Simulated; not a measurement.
Species: Pt2+. Configuration: [Xe] 4f14 5d8 (the NIST ground configuration).

All-electron calculation, non-relativistic Kohn-Sham, PBE, spin-unpolarised, spherical densities, point nucleus; relativity is left out, which matters for an element this heavy. Program: a radial shooting solver on a logarithmic mesh with Libxc functionals.

Energy parts (eV):
total: -471676.00
kinetic: 471560.65
electron-nucleus: -1121927.51
Hartree: 187782.47
exchange-correlation: -9091.61

Orbitals (lengths in bohr, moments of r in powers of bohr; r(max) is where P^2 peaks):
orbital,occ.,eigenvalue (eV),r(max),<r^4>,<1/r>
1s,2,-71177.16,0.01288,6.388e-07,77.45
2s,2,-11860.25,0.07005,0.0001031,18.22
2p,6,-11396.72,0.05434,0.00006464,18.25
3s,2,-2777.934,0.1916,0.003525,7.047
3p,6,-2560.150,0.1803,0.003123,7.001
3d,10,-2153.934,0.1418,0.002087,6.931
4s,2,-596.2013,0.4282,0.07926,3.072
4p,6,-502.8217,0.4277,0.08592,2.983
4d,10,-331.4466,0.4210,0.1035,2.797
4f,14,-102.9043,0.3795,0.1928,2.437
5s,2,-100.5485,0.9567,2.236,1.260
5p,6,-71.4125,1.017,3.315,1.147
5d,8,-26.6281,1.232,13.27,0.8509
6s,0,-19.1413,2.443,108.1,0.4539
6p,0,-13.6355,2.896,219.6,0.3782

The highest occupied level is 5d at -26.628 eV. The electron density at the nucleus is 3.404e+05 e/bohr^3. Summed over all electrons, <r^2> = 42.83 bohr^2, which gives a Langevin (diamagnetic) susceptibility term of -33.9 x 10^-6 cm^3/mol. Virial ratio -V/T = 2.00024. For comparison, the ionisation energy in NIST's Atomic Spectra Database is 29 eV (theoretical). In exact Kohn-Sham theory the highest level is minus the ionisation energy, but local and semilocal functionals leave it too shallow, through self-interaction and a potential that decays too fast; potentials with the right tail come closer. The density falls to 0.001 e/bohr^3 at r = 3.52 bohr.

Beside tabulated values, note that spin-unpolarised runs miss the spin-polarisation part of the exchange energy of open shells.

The run behind this needed 0.12 s (wall time) on one thread (processor not recorded).
